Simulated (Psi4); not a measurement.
C2H5Cl2In (SMILES C[CH2][In]([Cl])[Cl]), singlet, geometry from GFN2-xTB (such geometries of metal compounds can be far from the true shape) (core potentials on In).

Input for Psi4:
```
memory 2 GB

molecule mol {
0 1
In    0.068882    0.130556   -0.007309
Cl   -0.542669   -1.678770    1.308495
Cl    1.413866    1.637138    1.142693
C    -0.629336    0.304506   -2.164012
C    -1.428573   -0.915174   -2.560522
H     0.277052    0.424132   -2.756964
H    -1.215741    1.221993   -2.208765
H    -2.304909   -1.033485   -1.922670
H    -0.826298   -1.820756   -2.483040
H    -1.768222   -0.817352   -3.593412
}

set {
  basis def2-svpd
  reference rks
}

energy('pbe')
print_variables()
```

Task: Predict the number of basis functions from PBE/def2-SVPD run with Psi4.

Result: 166

Task: Give the dipole moment at the level PBE/def2-SVPD.

Result: 4.06 D

Task: Predict the total energy from PBE/def2-SVPD.

Result: -1189.032340 Ha

Task: Give the nuclear repulsion energy at the level PBE/def2-SVPD.

Result: 376.8591 Eh
